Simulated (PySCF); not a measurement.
**Radon: a sound run and one with changed settings**

Sound run: Rn⁺ [Xe] 4f14 5d10 6s2 6p5, Rn²⁺ [Xe] 4f14 5d10 6s2 6p4. All numbers are calculated (PySCF 2.14, a scalar-relativistic core potential, in cc-pVDZ-PP with ECP60MDF (4s3p2d, 23 functions)). In the sound run the correlated levels freeze 5s2 5p6 5d10 outside the core potential. The sound run starts from symmetry-adapted Hartree-Fock orbitals and uses a fine grid where one is needed.

Changed run: all electrons correlated in a basis built for the valence shell.

```json
{"species": "Rn⁺", "method": "MP2", "sound run (hartree)": "-287.20299", "changed run (hartree)": "-287.23048", "converged": "yes"}
{"species": "Rn²⁺", "method": "MP2", "sound run (hartree)": "-286.49089", "changed run (hartree)": "-286.51596", "converged": "yes"}
```

Ionisation energy of Rn⁺:

```tsv
method	sound run (eV)	changed run (eV)
UHF	18.917	18.917
MP2	19.377	19.443
SCS-MP2	19.357	19.390
```

A valence basis has no tight correlating functions, so it recovers only part of the core correlation, and not evenly between atom and ion.

For comparison, NIST gives 18.99 ± 0.06 eV between the lowest levels.

Time and hardware: 10 of the runs behind this (PySCF) took 0.01 to 0.42 s of wall time each (median 0.11 s), on one thread of Arm Neoverse V1. The hosts were shared, so the times are rough. Work shared with other runs, such as the integrals, isn't counted.
